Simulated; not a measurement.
Reactions of C₂H₇AlBF, SMILES `[CH3][AlH][B](C)F`.

Isolated molecules relaxed with PBE0-D4/def2-TZVP; ΔE leaves out vibrations. CCSD(T)/CBS adds triple-zeta CCSD(T) − MP2 to the extrapolated MP2 energy (def2 sets, frozen cores). This one scheme is used for every species. Functionals use def2-TZVPP. Elements past krypton have def2 core potentials. For Br, Ge, Se, Te outer-core shells are correlated without core-valence functions, which leaves a few kJ/mol of doubt a bond. Scalar relativity is left out up to krypton. Each species was taken in one conformer, which may not be the lowest.

```json
{"reaction": "`[CH3][AlH][B](C)F` → `FBC[CH2][AlH2]`", "ωB97M-V (eV)": "0.24", "CCSD(T)/CBS(def2) (eV)": "0.25"}
{"reaction": "`[CH3][AlH][B](C)F` + `[SiH3][TeH]` → `[CH3][AlH][Te][SiH3]` + `CBF`", "ωB97M-V (eV)": "-1.84", "CCSD(T)/CBS(def2) (eV)": "-1.89"}
{"reaction": "`[CH3][AlH][B](C)F` + `N=CCl` → `C/N=C/Cl` + `C[B](F)[AlH2]`", "ωB97M-V (eV)": "0.64", "CCSD(T)/CBS(def2) (eV)": "0.63"}
{"reaction": "`[CH3][AlH][B](C)F` → `CB[CH](F)[AlH2]`", "ωB97M-V (eV)": "1.91", "CCSD(T)/CBS(def2) (eV)": "2.01"}
{"reaction": "`[CH3][AlH][B](C)F` + `O=CCBr` → `CB(F)C=O` + `[CH3][AlH][CH2]Br`", "ωB97M-V (eV)": "-0.51", "CCSD(T)/CBS(def2) (eV)": "-0.47"}
{"reaction": "`[CH3][AlH][B](C)F` → `C[CH]([AlH2])BF`", "ωB97M-V (eV)": "-0.10", "CCSD(T)/CBS(def2) (eV)": "-0.08"}
{"reaction": "`[CH3][AlH][B](C)F` + H₂Se → `CB(F)[SeH]` + `[CH3][AlH2]`", "ωB97M-V (eV)": "-1.18", "CCSD(T)/CBS(def2) (eV)": "-1.18"}
{"reaction": "`[CH3][AlH][B](C)F` + `[SiH3][GeH3]` → `[CH3][AlH][B](F)[GeH3]` + `C[SiH3]`", "ωB97M-V (eV)": "0.47", "CCSD(T)/CBS(def2) (eV)": "0.44"}
{"reaction": "`[CH3][AlH][B](C)F` + H₂S → `[CH3][AlH][SH]` + `CBF`", "ωB97M-V (eV)": "-1.78", "CCSD(T)/CBS(def2) (eV)": "-1.77"}
{"reaction": "`[CH3][AlH][B](C)F` + `O=CCO` → `C[B](F)[AlH2]` + `COCC=O`", "ωB97M-V (eV)": "1.02", "CCSD(T)/CBS(def2) (eV)": "1.03"}
```

Largest T1 diagnostic: 0.014, for `CB(F)C=O`.

Wall-clock times of runs on species here (3 to 12 atoms): PBE0-D4/def2-TZVPP single point (23 runs), 0.25 to 5.5 s each; B97M-V/def2-TZVPP single point (16 runs), 0.55 to 11 s each; wB97M-V/def2-TZVPP single point (23 runs), 0.7 to 18 s each; PBE0-D4/def2-TZVP relaxation (23 runs), 0.6 s to 3.7 min each; CCSD(T)/def2-TZVPP single point (23 runs), 0.3 s to 5.4 min each; PBE0-D4/def2-TZVP vibrational analysis (16 runs), 2.9 s to 2.4 min each. They ran on 2 to 4 threads of various AMD EPYC, Arm Neoverse and Intel Xeon processors (where recorded). Some hosts were shared, so the times are rough. The program was a development build.
